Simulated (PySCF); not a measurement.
CrO$_{3}$, singlet, at a GFN2-xTB geometry (such geometries of metal compounds can be far from the true shape).

PySCF was given this input:
```python
from pyscf import gto, scf, dft

mol = gto.M(
    atom='''
Cr   -0.00000000   -0.00000000   -0.00000000
O    -1.07077093   -1.11835431   -0.13016836
O    -0.05729490    1.24258645   -0.93107827
O     1.12806583   -0.12423215    1.06124663
''',
    basis='sto-3g',
    verbose=4,
)

mf = dft.RKS(mol)
mf.xc = 'tpss'
mf.kernel()
```

Task: What is the computed total energy (TPSS/STO-3G in PySCF)?

Result: -1256.3166 Eh

Task: Give the number of basis functions at the level TPSS/STO-3G.

Result: 33

Task: Predict the nuclear repulsion energy from TPSS/STO-3G.

Result: 233.9248 Eh

Task: Predict the dipole moment from TPSS/STO-3G.

Result: 0.00 D (the geometry used is planar with three equal bonds, so the dipole cancels by symmetry; a pyramidal CrO$_{3}$ would have one)
